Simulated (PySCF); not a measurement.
Compound: [PdCl(CO)3]-, C₃ClO₃Pd (charge -1 and singlet state).
Bonds: Pd1–Cl2, Pd1–C3, Pd1–C5, Pd1–C7, C3–O4, C5–O6, C7–O8.

Level of theory: PySCF, PBE0-D3(BJ)/def2-SVP geometry optimisation, gas phase, def2 core potentials past Kr.

Q: What internal coordinates does the optimisation give?

A: 
```tsv
bond	length (Å)
Pd1–Cl2	2.557
Pd1–C3, Pd1–C5, Pd1–C7	1.949
C3–O4, C5–O6, C7–O8	1.148
```

Bonds in one row agree within 0.01 Å and their mean is given. A selection of angles:
```tsv
angle	degrees
Cl2–Pd1–C3	101.8
Cl2–Pd1–C5	98.4
C3–Pd1–C5	117.1
Pd1–C3–O4	178.3
Pd1–C5–O6	176.0
```

All 3 C–Pd bonds measure 1.948 to 1.949 Å. Pd1 (palladium bonded to 3 C and Cl) is distorted tetrahedral (angles from 98.4° to 117.1°). All 3 C–O bonds measure 1.147 to 1.148 Å.

Point group: near C3v, missed by 0.13 Å at most; the miss may be what the optimiser left on a soft mode (Cs holds within 0.08 Å). No frequency check.

Cost: the PBE0-D3(BJ)/def2-SVP geometry optimisation behind this (8 atoms in its input) took 2.8 min of wall time on one thread of Intel Xeon Platinum 8488C, with a peak memory of 0.55 GiB. The host was shared with other jobs.
